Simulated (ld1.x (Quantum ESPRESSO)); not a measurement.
## Plane-wave convergence, TM potential for Cm (Z = 96)

- Element: Cm (Z = 96)
- Generator: ld1.x (Quantum ESPRESSO) 7.5
- Type: norm-conserving Troullier–Martins (Kleinman–Bylander form)
- Functional: PBE
- Relativity: scalar-relativistic
- Frozen core: [Xe] 4f14 5d10
- Valence charge: 18
- Reference configuration: 5f7 6s2 6p6 6d1 7s1 7p1
- Partial waves: 6p (bound): rc 2.15 bohr; 6d (bound): rc 2.10 bohr; 5f (bound): rc 1.45 bohr; 6s (bound): rc 2.00 bohr
- Local potential: the s channel
- Core correction: none

Occupied shells without a wave of their own: 7p, 7s. They enter only through the test configuration that unscreens the potential.

The pseudo-atom Hamiltonian at the reference potential is diagonalised in spherical Bessel functions j_l(qr) that vanish at 20 bohr, with q² up to the cutoff. All-electron valence levels (Ry): 6p -2.0231, 7p -0.1330, 6d -0.2349, 5f -0.6150, 6s -4.2368, 7s -0.4035.

How do the lowest levels (Ry) of each channel move with the cutoff, and are there ghosts?

| cutoff (Ry) | p #1 | p #2 | d #1 | f #1 | s #1 | s #2 | Σ f·Δε (mRy) |
| --- | --- | --- | --- | --- | --- | --- | --- |
| 8 | -1.9789 | -0.1313 | -0.2228 | 0.0726 | -4.0415 | -0.4599 | 5505.9 |
| 15 | -2.0008 | -0.1354 | -0.2340 | 0.0725 | -4.1808 | -0.4647 | 5075.1 |
| 30 | -2.0221 | -0.1367 | -0.2349 | 0.0724 | -4.2270 | -0.4775 | 4838.6 |
| 45 | -2.0229 | -0.1367 | -0.2349 | 0.0719 | -4.2360 | -0.4780 | 4812.0 |
| 60 | -2.0231 | -0.1367 | -0.2349 | -0.0704 | -4.2365 | -0.4784 | 3813.3 |
| 90 | -2.0231 | -0.1367 | -0.2349 | -0.5512 | -4.2368 | -0.4785 | 446.4 |
| 140 | -2.0231 | -0.1367 | -0.2349 | -0.6148 | -4.2368 | -0.4785 | 1.6 |
| 200 | -2.0231 | -0.1367 | -0.2349 | -0.6149 | -4.2368 | -0.4785 | 0.4 |
| 400 | -2.0231 | -0.1367 | -0.2349 | -0.6150 | -4.2368 | -0.4785 | 0.0 |

Result: no extra level below or beside the all-electron valence levels (p, d, f, s tested); 10 mRy is reached at 140 Ry and 1 mRy at 160 Ry.

The potential misses its own reference levels by up to 1.0 eV, so it is not fit for use. Its largest configuration-test error is -1632 meV.

Timing: the calculation behind this needed 2.8 s on one thread (processor not recorded).
